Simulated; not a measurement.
The gradient vanishes at this geometry of ZrBr3.

```xyz
4

Zr     0.0000     0.0000     0.0000
Br    -1.9576    -1.5047    -0.2255
Br    -0.0067     2.2177    -1.1085
Br     1.9643    -0.7131     1.3340
```
Charge 0, spin multiplicity 2.

Problem. Minimum or saddle, according to PBE0/def2-TZVP with def2 ECPs, unrestricted?

Solution. Minimum. Vibrational wavenumbers (cm⁻¹): 46, 56, 56, 221, 320, 320. No other multiplicity that converged ends lower. At this point <S²> = 0.75. Spin–orbit coupling is left out, which matters for heavy atoms.
